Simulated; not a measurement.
Results of a calculation; reference values are marked as such.
Ba3+, 53 electrons, occupied as [Kr] 4d10 5s2 5p5. Level of theory: scalar-relativistic Kohn-Sham, PW91, spin-unpolarised, spherical densities, point nucleus (a radial shooting solver on a logarithmic mesh with Libxc functionals).

Normalised radial functions P(r) = r R(r), r in bohr:

| r | 3p |
|---|---|
| 0.001182 | 0.0046 |
| 0.001565 | 0.0074 |
| 0.00207 | 0.0120 |
| 0.002717 | 0.0193 |
| 0.003595 | 0.0315 |
| 0.004757 | 0.0510 |
| 0.006294 | 0.0822 |
| 0.008328 | 0.1311 |
| 0.01102 | 0.2059 |
| 0.01458 | 0.3163 |
| 0.01914 | 0.4658 |
| 0.02532 | 0.6645 |
| 0.0335 | 0.8914 |
| 0.04433 | 1.0943 |
| 0.05865 | 1.1727 |
| 0.0776 | 0.9880 |
| 0.1027 | 0.4275 |
| 0.1348 | -0.4461 |
| 0.1783 | -1.4129 |
| 0.2359 | -2.0010 |
| 0.3122 | -1.9007 |
| 0.4131 | -1.2576 |
| 0.5465 | -0.5609 |
| 0.7231 | -0.1566 |
| 0.9492 | -0.0261 |
| 1.256 | -0.0020 |
| 1.662 | -0.0001 |
| 2.199 | 0.0000 |
| 2.909 | 0.0000 |
| 3.849 | 0.0000 |
| 5.093 | 0.0000 |

3p: eigenvalue -1074.3 eV, 1 radial node at r = 0.118 bohr, <r> = 0.290 bohr, 90 % of the charge inside 0.435 bohr.

Time and hardware: the run behind this needed 0.12 s (wall time) on one thread (processor not recorded).
